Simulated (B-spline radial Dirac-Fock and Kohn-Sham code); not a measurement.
## Widths and yields of inner-shell holes in No

System: the free nobelium atom, [Rn] 5f14 7s2.

These are calculated numbers from an atomic code on a B-spline grid; the model is one-electron (LDA, Dirac) transition rates at Dirac-Fock energies.

Partial widths are in eV. Coster-Kronig decay leaves a hole in the same principal shell; its rates are the weakest part of the model, often 1.5 to 2.5 times too large and more for N holes. Holes without an open Auger channel, or with an unreliable SCF state, are not listed.

```csv
hole,radiative,Auger,Coster-Kronig,total,fluorescence yield,lifetime (fs)
K (1s),137,2.53,0,139,0.982,0.00473
L1 (2s),4.22,2.40,11.2,17.8,0.236,0.0369
L2 (2p1/2),7.09,3.16,2.61,12.9,0.551,0.0512
L3 (2p3/2),5.78,5.16,0,10.9,0.528,0.0601
M1 (3s),0.223,1.91,19.6,21.7,0.0103,0.0303
M2 (3p1/2),0.230,1.99,14.9,17.1,0.0135,0.0385
M3 (3p3/2),0.260,3.06,9.30,12.6,0.0206,0.0521
M4 (3d3/2),0.366,4.26,0.517,5.14,0.0712,0.128
M5 (3d5/2),0.333,4.61,0,4.94,0.0673,0.133
N1 (4s),0.0160,0.656,15.7,16.4,0.000978,0.0401
N2 (4p1/2),0.0189,0.697,12.1,12.8,0.00147,0.0513
N3 (4p3/2),0.0124,0.813,9.45,10.3,0.00121,0.0641
N4 (4d3/2),0.00898,0.968,5.45,6.43,0.00140,0.102
N5 (4d5/2),0.00699,1.11,5.95,7.06,0.000990,0.0932
N6 (4f5/2),0.000306,0.997,0.000500,0.997,0.000307,0.660
N7 (4f7/2),0.000268,1.08,0,1.08,0.000249,0.612
```
